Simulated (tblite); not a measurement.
Compound: C₁₁H₇P.
InChI=1S/C11H7P/c1-2-9-7-12-8-10-5-3-4-6-11(9)10/h1,3-8H

All values are computed: GFN2-xTB (tblite) harmonic vibrations without scaling, gas phase. Against measured fundamentals such values can be off by several per cent, at times by over 20.

Harmonic wavenumbers (cm⁻¹): 76.1, 123.5, 137.0, 147.2, 286.4, 306.4, 326.7, 366.5, 402.9, 423.2, 477.0, 489.5, 502.7, 565.6, 596.1, 658.9, 660.4, 716.7, 726.7, 756.6, 809.0, 811.9, 830.8, 876.7, 888.2, 918.5, 928.4, 983.8, 1044.2, 1087.9, 1161.9, 1181.4, 1192.9, 1204.2, 1252.2, 1316.1, 1347.3, 1398.2, 1408.8, 1454.7, 1501.9, 1541.5, 1604.0, 2245.6, 3030.7, 3040.9, 3069.4, 3078.1, 3084.8, 3093.8, 3394.2.

A = 1090, B = 892.2, C = 490.6 MHz; mass 170.029 u (most abundant isotopes); point group Cs, symmetry number 1.

**Question.** What is the zero-point energy?

**Answer.** Half the sum of the wavenumbers: 29764 cm⁻¹ = 356.06 kJ/mol.

**Question.** What is S at 200 K and 1 bar for an ideal gas of classical rigid rotors and harmonic oscillators?

**Answer.** Translation 164.61, rotation 124.26, vibration 63.10: S = 352.0 J/(mol K).

**Question.** And Cp and H(200 K) − H(0)?

**Answer.** Cp = 121.85 J/(mol K), of which vibrations give 88.59 (their classical limit is 51 R = 424.0); H(200 K) − H(0) = 14.30 kJ/mol without the zero-point energy, 7.65 from vibrations.

**Question.** What must be added to the electronic energy to get the Gibbs energy at 200 K and 1 bar?

**Answer.** ZPE + [H(200 K) − H(0)] − T·S = 356.06 + 14.30 − 70.39 = 299.97 kJ/mol.

**Question.** Blend soft modes into free rotors: weight 1/[1 + (100 cm⁻¹/ν̃)⁴] for the oscillator and the rest for a rotor with moment μB/(μ + B), μ = h/(8π²ν), B = 10⁻⁴⁴ kg m². What vibrational entropy results?

**Answer.** 61.82 J/(mol K) in place of 63.10, which changes −T·S at 200 K by +0.26 kJ/mol.

**Question.** How do the functions run with temperature in this model?

**Answer.** 
```csv
T (K),S (J/(mol K)),Cp (J/(mol K)),H − H(0) (kJ/mol),G − H(0) (kJ/mol),ln q(vib)
50,248.7,47.3,1.88,-10.55,0.18
100,288.2,69.5,4.80,-24.02,0.92
298.15,410.6,175.0,28.89,-93.54,5.39
373.15,453.9,211.3,43.41,-125.97,7.36
500,523.0,260.8,73.51,-187.99,10.81
750,641.9,324.0,147.35,-334.08,17.54
1000,740.7,361.9,233.45,-507.27,23.83
```

q(vib) and H(0) count from the zero-point level.

**Question.** Which modes carry the vibrational entropy at 200 K?

**Answer.** 76.1 cm⁻¹: 13.43; 123.5 cm⁻¹: 9.57; 137.0 cm⁻¹: 8.76; 147.2 cm⁻¹: 8.22; 286.4 cm⁻¹: 3.63; 306.4 cm⁻¹: 3.25 J/(mol K); the other 45 give 16.25 together.

Hindered rotation and anharmonicity are outside this model.

Time and hardware: the GFN2-xTB harmonic vibrations run behind this (19 atoms in its input) took 0.97 s on one thread of Arm Neoverse V1. The host was shared with other jobs.
